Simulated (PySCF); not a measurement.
Compound: C3H9NSi.
Atom-mapped SMILES: `[CH2:1]=[CH:2][CH2:3][NH:4][SiH3:5]` (hydrogens: H6, H7 on C1; H8 on C2; H9, H10 on C3; H11 on N4; H12, H13, H14 on Si5)

The calculation used PBE0-D3(BJ)/def2-SVP geometry optimisation, gas phase (PySCF 2.14.0).

(1) Give the optimised bond lengths and angles.

Answers

(1) 
```
            bond  length (bohr)
           C1=C2          2.519
           C2–C3          2.832
           C3–N4          2.733
          N4–Si5          3.270
           C1–H6          2.070
           C1–H7          2.066
           C2–H8          2.073
   C3–H9, C3–H10          2.093
          N4–H11          1.917
         Si5–H12          2.841
Si5–H13, Si5–H14          2.825
```

Bonds in one row agree within 0.02 bohr and their mean is given. A selection of angles:
```
      angle  degrees
   C2–C1–H6    121.3
   C2–C1–H7    121.7
   H6–C1–H7    117.0
   C1–C2–C3    124.7
   C1–C2–H8    120.1
   C3–C2–H8    115.1
   C2–C3–N4    111.6
   C2–C3–H9    108.7
   N4–C3–H9    107.9
  N4–C3–H10    113.2
  H9–C3–H10    105.9
  C3–N4–Si5    125.0
  C3–N4–H11    113.3
 Si5–N4–H11    118.6
 N4–Si5–H12    115.9
 N4–Si5–H13    107.6
H12–Si5–H13    107.5
H13–Si5–H14    110.8
```

Dihedral angles: C1–C2–C3–N4 -125° (anticlinal); C2–C3–N4–Si5 -145° (anticlinal). The mirror-image conformer, all signs reversed, is as good.

N4 (silicon-bound nitrogen) is almost planar (angles 125.0°, 118.6° and 113.3°, sum 356.9°, 0.14 Å off the plane of its three neighbours). Of the pairs four or more bonds apart, H6···H10 is among the closest relative to their van der Waals radii: 2.42 Å, 101 % of the sum of Bondi's values. The C–C distances run from 1.333 Å (C1=C2, drawn double) to 1.499 Å (C2–C3, drawn single), a spread of 0.166 Å. Si5 (SiH3 silicon) is distorted tetrahedral (angles from 106.7° to 115.9°).

Point group: C1 (no symmetry element, even within 0.4 Å). Stationary, but not proved a minimum. One conformer, not necessarily the lowest.

On one thread, Arm Neoverse V2 (aarch64), on a shared host, this took 40 s of wall time and 0.51 GiB of memory at its peak. This is the geometry optimisation.
